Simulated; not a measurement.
Reaction (isomerisation): `C[SiH2]C(F)Cl` → `FCC[SiH2]Cl`

Calculated with an electronic-structure code (gas phase, PBE0-D4/def2-TZVP geometries, no zero-point term in ΔE). CBS: MP2 limit from def2 TZ/QZ plus the TZ coupled-cluster correction, frozen cores. DFT in def2-TZVPP. B3LYP here is the variant with VWN-RPA as its local correlation; programs differ in this. One conformer a species, not always the lowest.

`C[SiH2]C(F)Cl`:

```xyz
11

C     0.546   -0.299    1.447
Si   -0.590   -0.559   -0.002
C    -0.191    0.717   -1.367
F    -0.354    1.995   -0.895
Cl    1.501    0.510   -1.898
H     1.587   -0.445    1.151
H     0.312   -1.002    2.249
H     0.438    0.715    1.837
H    -2.016   -0.350    0.369
H    -0.438   -1.900   -0.622
H    -0.796    0.617   -2.270
```

`FCC[SiH2]Cl`:

Z-matrix (Å, degrees):
```
C
C 1 1.510
F 1 1.386 2 109.9
H 1 1.094 2 111.3 3 119.1
H 1 1.094 2 111.7 3 -119.0
Si 2 1.873 1 114.7 3 -56.3
H 2 1.096 1 110.2 3 65.9
H 2 1.095 1 108.9 3 -177.3
Cl 6 2.062 2 108.7 1 -55.8
H 6 1.483 2 109.6 1 -173.2
H 6 1.479 2 113.0 1 63.8
```

| level | ΔE (kJ/mol) |
| --- | --- |
| B3LYP-D4 | -130.1 |
| ωB97X-V | -133.8 |
| PBE | -122.0 |
| PBE0 | -132.2 |
| B3LYP | -130.6 |
| SCS-MP2/def2-TZVPP | -139.8 |
| CCSD/def2-TZVPP | -139.5 |
| SCS-MP2/def2-QZVPP | -140.4 |

Question: What does CCSD(T)/CBS give? (An estimate is asked.)

Answer: The calculation gave: -136.3 kJ/mol. The listed levels differ from it by 6.2, 2.5, 14.3, 4.1, 5.7, -3.5, -3.2, -4.1 kJ/mol.

Largest T1 diagnostic among the species: 0.011.

From PBE to PBE0 (25 % exact exchange), in def2-TZVPP and without D4, ΔE moves by −10.2 kJ/mol. In def2-TZVPP, CCSD(T) changes the Hartree–Fock value by +16.1 kJ/mol (the triples alone add +3.7 kJ/mol) and MP2 changes it by +11.5 kJ/mol.

CCSD(T)/CBS has its own doubt, a few kJ/mol and more with outer-core shells, so smaller differences from it don't rank the levels.

Wall times of runs on species here (11 atoms): PBE0-D4/def2-TZVPP single point (2 runs), 2.6 to 5.5 s each; B3LYP-D4/def2-TZVPP single point (2 runs), 4 to 8.5 s each; wB97X-V/def2-TZVPP single point (2 runs), 7 to 14 s each; MP2/def2-QZVPP single point (2 runs), 18 to 38 s each; PBE0-D4/def2-TZVP relaxation (2 runs), 21 to 62 s each; CCSD(T)/def2-TZVPP single point (2 runs), 2.3 to 4.9 min each. They ran on 4 threads of Arm Neoverse N1 or Arm Neoverse V2. The hosts were shared with other jobs. The program was a development build.
